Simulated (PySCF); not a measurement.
C3H7ClSi, SMILES C[SiH2]/C=C/Cl. Atoms are numbered in the order given.

```xyz
12

C     -2.8587     0.4059    -0.7716
Si    -1.4071    -0.7870    -0.7792
C     -0.0716    -0.2221     0.4087
C      1.1571     0.0812    -0.0127
Cl     2.4290     0.6227     1.0336
H     -3.3030     0.4732     0.2345
H     -3.6450     0.0750    -1.4686
H     -2.5341     1.4151    -1.0702
H     -0.7913    -0.8647    -2.1386
H     -1.8765    -2.1512    -0.3895
H     -0.2816    -0.1206     1.4810
H      1.4761     0.0151    -1.0579
```

Geometry: ωB97X-D3(BJ)/def2-SVP. The structure was generated by enumeration; whether it is a known compound was not checked. One conformer was computed; it need not be the lowest.

Two levels are set side by side: PBE/pcSseg-1 (PySCF) and B3LYP/pcSseg-1 (PySCF). GIAO shifts against HCl (³⁵Cl), TMS (²⁹Si), TMS (¹H), TMS (¹³C) at the same level; non-relativistic, no solvent, atoms listed together averaged. Without spin–orbit terms, shifts of atoms bonded to Cl or Br come out too high at both levels. Differences are taken from unrounded values.

| quantity | B3LYP |
|---|---|
| δ(¹³C) of C1 (ppm) | -2.7 |
| δ(²⁹Si) of Si2 (ppm) | -40.5 |
| δ(¹³C) of C3 (ppm) | 137.7 |
| δ(¹³C) of C4 (ppm) | 150.6 |
| δ(³⁵Cl) of Cl5 (ppm) | 290.4 |
| δ(¹H) of H11 (ppm) | 6.42 |
| δ(¹H) of H12 (ppm) | 6.75 |

Question: What does PBE give, and how far is it from B3LYP? (An estimate is asked for; the answer gives what the named calculation found.)

Answer: 
```json
[
 {"quantity": "δ(¹³C) of C1 (ppm)", "PBE": "-3.2", "PBE minus B3LYP": "-0.5"},
 {"quantity": "δ(²⁹Si) of Si2 (ppm)", "PBE": "-41.3", "PBE minus B3LYP": "-0.9"},
 {"quantity": "δ(¹³C) of C3 (ppm)", "PBE": "134.3", "PBE minus B3LYP": "-3.4"},
 {"quantity": "δ(¹³C) of C4 (ppm)", "PBE": "147.6", "PBE minus B3LYP": "-3.0"},
 {"quantity": "δ(³⁵Cl) of Cl5 (ppm)", "PBE": "320.3", "PBE minus B3LYP": "29.9"},
 {"quantity": "δ(¹H) of H11 (ppm)", "PBE": "6.46", "PBE minus B3LYP": "0.04"},
 {"quantity": "δ(¹H) of H12 (ppm)", "PBE": "6.78", "PBE minus B3LYP": "0.04"}
]
```

Rough cost on one machine, each run with all the roots and properties that it gave: B3LYP against PBE within a factor of 2.
